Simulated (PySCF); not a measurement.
## Energy profile

The step: CH₇NSi ([CH3][SiH2][NH2]) + HF → CH₅FSi ([CH3][SiH2][F]) + NH₃; bonds formed: Si1–F7, N2–H6; bonds broken: Si1–N2, H6–F7 (atoms numbered as in the saddle structure below).

```
12
angstrom
Si -0.6796 0.1628 0.0149
N -0.0198 -1.5458 0.3711
H -1.5703 -0.2194 -1.1441
H -1.6489 0.5789 1.0484
C 0.5310 1.3462 -0.7524
H 0.5517 -1.0375 1.2247
F 0.6745 0.1527 1.7150
H -0.7244 -2.2137 0.6586
H 0.5434 -1.9512 -0.3659
H 1.0308 1.9454 0.0064
H 1.2953 0.7917 -1.3066
H 0.0162 1.9897 -1.4701
```

Electronic energies by CCSD(T) at an estimated basis limit (MP2 extrapolated from triple and quadruple zeta, plus CCSD(T) − MP2 in triple zeta), on PBE0-D4/def2-TZVP structures; CH8FNSi, closed shell; no counterpoise correction. Program: PySCF 2.14 with density fitting (its default auxiliary sets; JK sets also for MP2 and CCSD(T)). Basis: def2-TZVPP and def2-QZVPP. Cores are frozen in the correlated methods. Extrapolation: Hartree–Fock as exp(−7.88 √X), correlation as X^−2.97.

Task: Give the profile in kcal/mol, counted from the separated reactants. (To be estimated.)

Result: By the calculation:
```json
{"point": "separated: CH7NSi (linked as [CH3][SiH2][NH2]; Si1, N2, H3, H4, C5, H8, H9, H10, H11, H12; singlet) + HF (H6, F7; singlet)", "kcal/mol": "0.00"}
{"point": "start structure", "kcal/mol": "-10.90"}
{"point": "saddle", "kcal/mol": "7.79"}
{"point": "end structure", "kcal/mol": "-24.71"}
{"point": "separated: CH5FSi (linked as [CH3][SiH2][F]; Si1, H3, H4, C5, F7, H10, H11, H12; singlet) + NH3 (N2, H6, H8, H9; singlet)", "kcal/mol": "-21.32"}
```

No T1 diagnostic of these runs exceeds 0.012.

Steps of this kind, hydrogen fluoride cutting a network bond, underlie vapour etching and the fluorination step of atomic layer etching.

For scale, one of the runs: CCSD(T)/def2-TZVPP, 247 basis functions, launched by `OMP_NUM_THREADS=4 python run.py`. Time: 28 min of wall clock on 4 CPU threads of an Intel Xeon; the host was shared. Peak host memory: 5.3 GiB.
